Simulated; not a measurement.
Values are calculated unless marked as measured or tabulated.
The thorium ion Th3+, 87 electrons, occupied as [Rn] 5f0.5 7p0.5 (fractional occupations, a model configuration). Code: a radial shooting solver on a logarithmic mesh with Libxc functionals. Model: scalar-relativistic Kohn-Sham, PBE, spin-polarised, spherical densities, finite nucleus; open shells are filled with parallel spins first (spin-orbit coupling, left out, can overturn this in heavy ions); Fermi nuclear charge, rms radius 5.7848 fm.

Unscreened Slater integrals over Kohn-Sham orbitals (hartree). They are taken over the spin-up orbitals.

F0(7p,7p): 0.21869
F2(7p,7p): 0.12144
F0(7p,5f): 0.27552
F2(7p,5f): 0.067967
G2(7p,5f): 0.019247
G4(7p,5f): 0.017722
F0(7p,6p): 0.26911
F2(7p,6p): 0.080746
G0(7p,6p): 0.014783
G2(7p,6p): 0.021256
F0(7p,6s): 0.27542
G1(7p,6s): 0.027187
F0(5f,5f): 0.59796
F2(5f,5f): 0.29573
F4(5f,5f): 0.19128
F6(5f,5f): 0.13962
F0(5f,6p): 0.52588
F2(5f,6p): 0.25118
G2(5f,6p): 0.18821
G4(5f,6p): 0.13624
F0(5f,6s): 0.58841
G3(5f,6s): 0.20437
F0(6p,6p): 0.48758
F2(6p,6p): 0.26837
F0(6p,6s): 0.52804
G1(6p,6s): 0.33383
F0(6s,6s): 0.58651

Derived for the open shells (J is the average intra-shell exchange parameter used in DFT+U). 5f: F4/F2 = 0.647, F6/F2 = 0.472, J = (286 F2 + 195 F4 + 250 F6)/6435 = 0.02436 hartree. 7p: J = F2/5 = 0.02429 hartree.

Timing: the calculation behind this took 0.43 s on one thread (processor not recorded).
